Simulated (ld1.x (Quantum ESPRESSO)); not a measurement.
mendelevium TM: all-electron and pseudo phase curves

* Element: mendelevium (Md)
* Generator: ld1.x (Quantum ESPRESSO) 7.5
* Type: norm-conserving Troullier–Martins (Kleinman–Bylander form)
* Functional: PBE
* Relativity: fully relativistic
* Frozen core: [Xe] 4f14 5d10 6s2
* Valence charge: 21
* Reference configuration: 5f13 6p6 6d0 7s1 7p0 (charge +1)
* Partial waves: 6p (bound): rc 2.20 bohr; 6d (bound, empty): rc 2.60 bohr; 5f (bound): rc 1.15 bohr; 7s (bound): rc 2.45 bohr
* Local potential: the s channel
* Core correction: a·sin(br)/r model core inside 0.70 bohr

Open shells are filled in proportion to 2j + 1 (rel_dist='average').

The phase is arctan(r·u′/u) with u = r·R(r), unwrapped; energies in Ry, scanned from -4 to 5 Ry. A pole is an energy at which the radial function vanishes at the test radius. The pseudo phase is shifted by a multiple of π to meet the all-electron one at the reference energy, and phase errors are pseudo minus all-electron; the curves can meet again beyond the range given. Levels narrower than the energy grid can be missing from the lists of poles.

| channel | radius (bohr) | reference energy (Ry) | poles, all-electron | poles, pseudo | unbroken range about the reference energy with phases within 0.05 rad | phase error 1 Ry above the reference energy (rad) |
| --- | --- | --- | --- | --- | --- | --- |
| s | 2.83 | -0.71 | 1.93 | 1.04, 3.89 | below 0.3 | -0.049 |
| p1/2 | 2.83 | -3.26 | -3.18, 3.12 | -3.18 | below -1.3 | +0.015 |
| p3/2 | 2.83 | -2.12 | -1.86, 4.46 | -1.85 | below -0.3 | +0.016 |
| d3/2 | 2.83 | -0.48 | 0.53 | 0.58 | below 1.8 | +0.010 |
| d5/2 | 2.83 | -0.43 | 0.72 | 0.77 | below 2.1 | +0.008 |
| f5/2 | 2.83 | -0.98 | -0.93, 3.85 | -0.93 | -1.0 to -0.1 | +0.060 |
| f7/2 | 2.83 | -0.82 | -0.76, 3.93 | -0.76 | -0.9 to -0.1 | +0.069 |

Phases in the p3/2 channel:

| E (Ry) | all-electron | pseudo |
| --- | --- | --- |
| -4.00 | 1.347 | 1.350 |
| -3.52 | 1.314 | 1.319 |
| -3.04 | 1.250 | 1.257 |
| -2.56 | 1.013 | 1.027 |
| -2.08 | -1.343 | -1.343 |
| -1.60 | -1.672 | -1.665 |
| -1.12 | -1.767 | -1.751 |
| -0.64 | -1.844 | -1.814 |
| -0.16 | -1.946 | -1.886 |
| 0.32 | -2.129 | -1.989 |
| 0.80 | -2.583 | -2.174 |
| 1.28 | -3.590 | -2.591 |
| 1.76 | -4.210 | -3.437 |
| 2.24 | -4.439 | -4.076 |
| 2.72 | -4.549 | -4.345 |
| 3.20 | -4.614 | -4.476 |
| 3.68 | -4.659 | -4.552 |
| 4.16 | -4.694 | -4.603 |
| 4.64 | -4.723 | -4.640 |

Timing: the calculation behind this needed 2.7 s (wall time) on one thread (processor not recorded).
